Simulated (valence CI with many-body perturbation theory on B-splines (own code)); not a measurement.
## Questions on At4+

Method: relativistic CI+MBPT: three valence electrons over a frozen Dirac-Fock core [Xe] 4f14 5d10, a basis of 11 s, 11 p, 9 d, 7 f, 5 g, 2 h, 1 i functions for each j, with the one-electron correlation potential Σ1 (screened to all orders), the two-electron term Σ2, the three-electron term Σ3, Breit, model QED; selected single and double excitations, second order for the rest, scaled by the run's own slope (own B-spline code, finite nucleus).

No measured spectrum was set against this ion. As an estimate, levels hold to about 250 cm⁻¹ or 0.2 % of their energy and the worst to 1 %, as in measured heavy ions of charge 2 to 7; those with d or f electrons hold less well. Core correlation moves these levels by up to 12000 cm⁻¹, and in measured spectra 5 to 20 % of such shifts remained as error; rates that hang on mixing are uncertain with them. The list stops below the first excitations out of the core.

Names give the largest LS component (configuration and term), which can be under half, so a name can repeat, a term be missing and a line seem to break the LS rules; names also repeat where a configuration has a term twice.

Rates and lifetimes use the calculated energies. Strong lines usually hold to 10 to 20 %, long lifetimes can be off by a factor of two.

Problem. What is the ground level?

Solution. 6s2 6p 2P°_1/2, composition 99 % 6s2 6p 2P°, g = 0.665.

Problem. Among levels below 242040 cm⁻¹, which E1 lines absorb most strongly from the ground level?

Solution. to 6s2 6d 2D_3/2 at 60.07 nm, f = 1.62; to 6s 6p2 2P_1/2 at 67.44 nm, f = 0.677; to 6s 6p2 2D_3/2 at 71.74 nm, f = 0.240.

Problem. How well does LS coupling describe the low levels?

Solution. Among the lowest 18 levels the leading LS term, summed over configurations, holds 85 % on average. For single configurations the figures are 77 % in LS and 87 % in jj coupling. Terms mix most in the J = 3/2 level at 239100 cm⁻¹, where the leading one holds 43 %.

Problem. What is the ionisation energy?

Solution. 50.707 eV; NIST lists 50.39 eV (semi-empirical).

Problem. Name the longest-lived excited levels whose lifetime is computed, and their main decay.

Solution. 6s2 6p 2P°_3/2 at 36248 cm⁻¹ lives 2.21 ms, mostly by M1 to 6s2 6p 2P°_1/2.

The calculation behind this took 2.3 min of wall time on one thread of Intel Xeon at 2.3 GHz. The host was shared with other jobs, which can slow a run.
